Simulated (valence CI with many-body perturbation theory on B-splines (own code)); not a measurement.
**E1 transitions of Cm91+**

Calculated by configuration interaction combined with many-body perturbation theory (CI+MBPT): three valence electrons over a frozen Dirac-Fock core [He], a basis of 11 s, 11 p, 9 d, 7 f, 5 g, 2 h, 1 i functions for each j, with the one-electron correlation potential Σ1, the two-electron term Σ2, the three-electron term Σ3, Breit, model QED; selected CI, second order for the rest (own B-spline code, finite nucleus).

The last digits are not significant, and no measured levels were compared; by estimate large intervals hold to a few tenths of a per cent, small ones and those within an open d or f shell to about a per cent.

Lines 151 to 200 of 255 in falling wavelength, among levels below 2068.7 Ry, chosen from the strongest by gf and those to the six lowest levels. Wavelengths and rates use the calculated energies. Electric multipoles are in the length gauge, E1 and E2 with the static RPA response of the core. Weak lines are less certain than strong ones. Lines between different terms over intervals too small for the method are left out, as are lines whose strength nearly cancels. The highest levels of a list are the least certain.

Levels are named by their leading jj configuration (3d3/2^4 stands for four electrons in 3d with j = 3/2), which in mixed levels can hold well under half, so a name can repeat and another be missing. Letters in brackets count levels of one name in rising energy.

| λ vac (nm) | Upper | Lower | A (s⁻¹) | log gf | Branch % |
| --- | --- | --- | --- | --- | --- |
| 0.07261 | (2p1/2 2p3/2 3d5/2) J=7/2 [b] | (2p1/2 2p3/2^2) J=5/2 | 7.32e+15 | 0.67 | 97.6 |
| 0.07260 | (2s 2p1/2 4p3/2) J=5/2 | (2p1/2 2p3/2^2) J=3/2 | 1.67e+15 | -0.10 | 84.1 |
| 0.07255 | (2p1/2 2p3/2 3d5/2) J=5/2 [b] | (2p1/2 2p3/2^2) J=3/2 | 4.36e+15 | 0.31 | 67.0 |
| 0.07255 | (2s 2p1/2 3d5/2) J=5/2 [a] | (2s 2p1/2 2p3/2) J=5/2 | 5.48e+13 | -1.59 | 1.2 |
| 0.07240 | (2s 2p1/2 3d5/2) J=7/2 | (2s 2p1/2 2p3/2) J=5/2 | 4.64e+15 | 0.47 | 100.0 |
| 0.07240 | (2s 2p3/2 3d5/2) J=5/2 [b] | (2s 2p3/2^2) J=3/2 | 6.62e+15 | 0.49 | 96.2 |
| 0.07237 | (2p1/2 2p3/2 3p3/2) J=7/2 | (2s 2p3/2^2) J=5/2 | 6.97e+14 | -0.36 | 42.7 |
| 0.07237 | (2s 2p1/2 3d5/2) J=5/2 [a] | (2s 2p1/2 2p3/2) J=3/2 [a] | 4.15e+15 | 0.29 | 88.2 |
| 0.07236 | (2s 2p3/2 3d5/2) J=3/2 [b] | (2s 2p3/2^2) J=3/2 | 1.28e+15 | -0.40 | 29.7 |
| 0.07236 | (2s 2p3/2 3d5/2) J=3/2 [b] | (2s 2p3/2^2) J=1/2 | 2.85e+15 | -0.05 | 66.0 |
| 0.07234 | (2s 2p1/2 3d5/2) J=5/2 [b] | (2s 2p1/2 2p3/2) J=5/2 | 6.59e+14 | -0.51 | 14.1 |
| 0.07230 | (2s 2p3/2 3d5/2) J=5/2 [a] | (2s 2p3/2^2) J=5/2 | 3.07e+15 | 0.16 | 79.6 |
| 0.07226 | (2s^2 3d5/2) J=5/2 | (2s^2 2p3/2) J=3/2 | 4.65e+15 | 0.34 | 99.9 |
| 0.07225 | (2s 2p3/2 3d5/2) J=7/2 [a] | (2s 2p3/2^2) J=5/2 | 5.70e+15 | 0.55 | 95.8 |
| 0.07219 | (2s 2p1/2 3d5/2) J=3/2 | (2s 2p1/2 2p3/2) J=3/2 [a] | 1.82e+14 | -1.25 | 5.2 |
| 0.07216 | (2s 2p1/2 3d5/2) J=5/2 [b] | (2s 2p1/2 2p3/2) J=3/2 [a] | 3.45e+14 | -0.79 | 7.4 |
| 0.07202 | (2p1/2^2 3p3/2) J=3/2 | (2s 2p1/2 2p3/2) J=3/2 [a] | 9.40e+13 | -1.53 | 4.3 |
| 0.07182 | (2s 2p3/2 3d5/2) J=7/2 [b] | (2s 2p3/2^2) J=5/2 | 1.26e+15 | -0.11 | 87.0 |
| 0.06190 | (2s 2p1/2 3s) J=3/2 | (2s 2p1/2^2) J=1/2 | 1.88e+14 | -1.36 | 16.5 |
| 0.06168 | (2s 2p3/2 3s) J=5/2 | (2s 2p1/2 2p3/2) J=5/2 | 1.39e+14 | -1.32 | 18.5 |
| 0.06159 | (2s 2p3/2 3s) J=1/2 | (2s 2p1/2 2p3/2) J=3/2 [b] | 2.35e+14 | -1.57 | 14.8 |
| 0.06155 | (2s^2 3s) J=1/2 | (2s^2 2p1/2) J=1/2 | 2.07e+14 | -1.63 | 17.9 |
| 0.06155 | (2s 2p3/2 3s) J=3/2 [a] | (2s 2p1/2 2p3/2) J=5/2 | 1.49e+14 | -1.47 | 11.2 |
| 0.06155 | (2s 2p3/2 3s) J=5/2 | (2s 2p1/2 2p3/2) J=3/2 [a] | 1.27e+14 | -1.36 | 16.9 |
| 0.06155 | (2s 2p3/2 3s) J=3/2 [b] | (2s 2p1/2 2p3/2) J=3/2 [b] | 1.00e+14 | -1.64 | 11.8 |
| 0.06037 | (2p1/2 2p3/2 3p1/2) J=1/2 | (2s 2p1/2 2p3/2) J=3/2 [b] | 2.59e+14 | -1.55 | 9.5 |
| 0.06033 | (2s 2p1/2 3p1/2) J=1/2 [a] | (2s^2 2p1/2) J=1/2 | 6.75e+14 | -1.13 | 97.5 |
| 0.06033 | (2p1/2 2p3/2 3p1/2) J=5/2 | (2s 2p1/2 2p3/2) J=3/2 [b] | 1.20e+15 | -0.40 | 44.2 |
| 0.06024 | (2s 2p1/2 3p1/2) J=3/2 | (2s^2 2p1/2) J=1/2 | 1.71e+15 | -0.43 | 99.1 |
| 0.06018 | (2s 2p3/2 3p1/2) J=5/2 | (2s^2 2p3/2) J=3/2 | 1.62e+15 | -0.28 | 98.7 |
| 0.06017 | (2s 2p3/2 3p1/2) J=3/2 [a] | (2s^2 2p3/2) J=3/2 | 6.30e+14 | -0.86 | 97.9 |
| 0.06015 | (2p1/2^2 3p1/2) J=1/2 | (2s 2p1/2^2) J=1/2 | 2.65e+15 | -0.54 | 99.3 |
| 0.06009 | (2p1/2 2p3/2 3p1/2) J=3/2 [b] | (2s 2p1/2 2p3/2) J=3/2 [b] | 6.16e+14 | -0.88 | 23.2 |
| 0.06003 | (2p1/2 2p3/2 3p1/2) J=3/2 [a] | (2s 2p1/2 2p3/2) J=5/2 | 6.02e+14 | -0.89 | 22.0 |
| 0.06000 | (2s 2p1/2 3p1/2) J=1/2 [b] | (2s^2 2p1/2) J=1/2 | 9.85e+14 | -0.97 | 97.7 |
| 0.06000 | (2p1/2 2p3/2 3p1/2) J=5/2 | (2s 2p1/2 2p3/2) J=5/2 | 1.18e+15 | -0.42 | 43.5 |
| 0.05992 | (2p1/2 2p3/2 3p1/2) J=1/2 | (2s 2p1/2 2p3/2) J=3/2 [a] | 2.03e+15 | -0.66 | 74.5 |
| 0.05990 | (2p1/2 2p3/2 3p1/2) J=3/2 [a] | (2s 2p1/2 2p3/2) J=3/2 [a] | 1.19e+15 | -0.59 | 43.5 |
| 0.05988 | (2p1/2 2p3/2 3p1/2) J=5/2 | (2s 2p1/2 2p3/2) J=3/2 [a] | 1.83e+14 | -1.23 | 6.7 |
| 0.05980 | (2s 2p3/2 3p1/2) J=1/2 | (2s^2 2p3/2) J=3/2 | 1.61e+15 | -0.76 | 87.9 |
| 0.05980 | (2s 2p3/2 3p1/2) J=3/2 [b] | (2s^2 2p3/2) J=3/2 | 9.99e+14 | -0.67 | 82.3 |
| 0.05976 | (2p1/2 2p3/2 3p1/2) J=3/2 [b] | (2s 2p1/2 2p3/2) J=5/2 | 1.40e+15 | -0.52 | 52.8 |
| 0.05964 | (2p1/2 2p3/2 3p1/2) J=3/2 [b] | (2s 2p1/2 2p3/2) J=3/2 [a] | 1.53e+14 | -1.49 | 5.8 |
| 0.05717 | (2s 2p1/2 3d3/2) J=3/2 [a] | (2s 2p1/2^2) J=1/2 | 7.54e+14 | -0.83 | 48.6 |
| 0.05712 | (2p1/2 2p3/2 3d3/2) J=5/2 [b] | (2p1/2^2 2p3/2) J=3/2 | 6.07e+15 | 0.25 | 92.2 |
| 0.05710 | (2p1/2 2p3/2 3d3/2) J=3/2 [b] | (2p1/2^2 2p3/2) J=3/2 | 5.38e+15 | 0.02 | 81.0 |
| 0.05706 | (2p1/2 2p3/2 3d3/2) J=1/2 [b] | (2p1/2^2 2p3/2) J=3/2 | 6.15e+15 | -0.22 | 88.4 |
| 0.05702 | (2s 2p1/2 3d3/2) J=3/2 [b] | (2s 2p1/2^2) J=1/2 | 5.75e+15 | 0.05 | 87.3 |
| 0.05700 | (2s 2p1/2 3d3/2) J=1/2 | (2s 2p1/2^2) J=1/2 | 6.24e+15 | -0.22 | 89.1 |
| 0.05684 | (2s 2p3/2 3d3/2) J=5/2 [a] | (2s 2p1/2 2p3/2) J=5/2 | 2.57e+15 | -0.13 | 47.5 |

How does gf follow from A for the line at 0.07226 nm?

gf = 1.4992 × (2J+1)_upper × A / σ², with σ = 138389250 cm⁻¹ and 2J+1 = 6: gf = 2.19.

Cost: the run behind this took 2.6 min on one thread of Arm Neoverse V1. The host was shared with other jobs.
